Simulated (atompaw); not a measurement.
**Building the PAW (atompaw) potential for neptunium (Np) (LDA (PW92), scalar-relativistic).**

Np, PAW, made with atompaw 4.2.0.5 (LDA (PW92), scalar-relativistic). Core [Xe] 4f14 5d10 6s2, reference 5f4 6p6 6d1 7s1.75 7p0 (charge +0.25). Waves: 7s (bound): rc 2.85 bohr; 7s channel at -0.05 Ry: rc 2.85 bohr; 6p (bound): rc 2.30 bohr; 7p (bound, empty): rc 3.00 bohr; 6d (bound): rc 3.00 bohr; 6d channel at 0.6 Ry: rc 3.00 bohr; 5f (bound): rc 1.85 bohr; 5f channel at 0.2 Ry: rc 1.85 bohr. Local part: troulliermartins scheme with l = 4 at -0.5 Ry, radius 2.65 bohr. Core correction: smooth core density matched at 2.65 bohr. Augmentation charge: sinc compensation charge, radius 2.85 bohr; PAW radius 3.00 bohr; waves and projectors: custom polynom2 7 10 vanderbiltortho.

All-electron outer shells of the reference configuration (LDA (PW92), scalar-relativistic, ld1.x):

```
shell  level (eV)  outermost node (bohr)  outermost maximum (bohr)
   5d     -106.13                   0.42                      0.78
   6s      -51.64                   0.76                      1.31
   6p      -25.59                   0.87                      1.58
   5f       -5.86                   0.43                      1.02
   7s       -5.72                   1.71                      3.34
   6d       -3.76                   1.05                      2.35
   7p       -2.22                   2.16                      4.73
```

Calculated quality:

```
Cutoffs needed                                           : 90 Ry and 230 Ry (the cutoffs (Ry, on a coarse ladder) from which the occupation-weighted sum of valence levels, in a spherical-Bessel basis at the reference potential, stays within 10 and 1 mRy of its value at 400 Ry)
Ghost test                                               : ghost state, extra bound levels that the all-electron valence spectrum of the same l lacks: s at -58.6 eV; a true bound ghost makes a file unfit for plane-wave use (spherical-Bessel basis up to 400 Ry, 20 bohr box)
Lowest eigenvalue of the overlap operator                : 0.41 (s channel)
Overlap eigenvalues printed by atompaw (projector basis) : 0.0281, 0.503, 0.645, 2.06, 1.07e+03, 3.21e+03, 7.01e+03, 3.14e+06
Share of each valence orbital outside the PAW sphere     : 7s 74 %, 6p 4 %, 7p 94 %, 6d 45 %, 5f 3 %
```

Generation and tests took about 11 s on one core of a shared server CPU.
